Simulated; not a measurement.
The numbers below are computed, except where a source is named.
All-electron atom: Ds in [Rn] 5f14 6d9 7s0.75 7p0.25 (fractional occupations, a model configuration).

Level of theory: Dirac Kohn-Sham, PW91, spin-unpolarised, spherical densities, finite nucleus; open shells are shared between the two j in proportion to 2j + 1; Fermi nuclear charge, rms radius 6.05 fm (estimated from 0.836 A^(1/3) + 0.57 fm) (a radial shooting solver on a logarithmic mesh with Libxc functionals).

Energy parts (hartree):
total: -45064.9318
kinetic: 63031.2499
electron-nucleus: -123604.4899
Hartree: 16189.0009
exchange-correlation: -680.6927

Orbitals (lengths in bohr, moments of r in powers of bohr; <r^-3> diverges for s and p1/2):
orbital       occ.  eigenvalue (hartree)  <r^-3>
1s1/2            2             -6695.844       -
2s1/2            2             -1348.051       -
2p1/2            2             -1312.926       -
2p3/2            4             -953.2838   69100
3s1/2            2             -359.0147       -
3p1/2            2             -341.7546       -
3p3/2            4             -255.1937   18610
3d3/2            4             -227.9330    3368
3d5/2            6             -212.7952    2277
4s1/2            2             -101.1971       -
4p1/2            2             -92.77513       -
4p3/2            4             -68.30761    5407
4d3/2            4             -55.13103   953.9
4d5/2            6             -51.10095   622.0
4f5/2            6             -33.78632   168.1
4f7/2            8             -32.61018   152.8
5s1/2            2             -25.53873       -
5p1/2            2             -21.81363       -
5p3/2            4             -14.92425    1514
5d3/2            4              -9.48180   239.2
5d5/2            6              -8.49591   152.5
6s1/2            2              -4.32675       -
6p1/2            2              -3.03223       -
5f5/2            6              -2.15257   29.23
5f7/2            8              -1.95562   26.01
6p3/2            4              -1.69058   271.5
7s1/2         0.75              -0.31510       -
6d3/2          3.6              -0.29182   23.18
6d5/2          5.4              -0.20252   13.06
7p1/2    0.0833333              -0.10121       -
7p3/2     0.166667              -0.03845   8.730

The highest occupied level is 7p3/2 at -1.046 eV. The electron density at the nucleus is 2.917e+07 e/bohr^3.

The calculation behind this needed 0.33 s of wall time on one thread (processor not recorded).
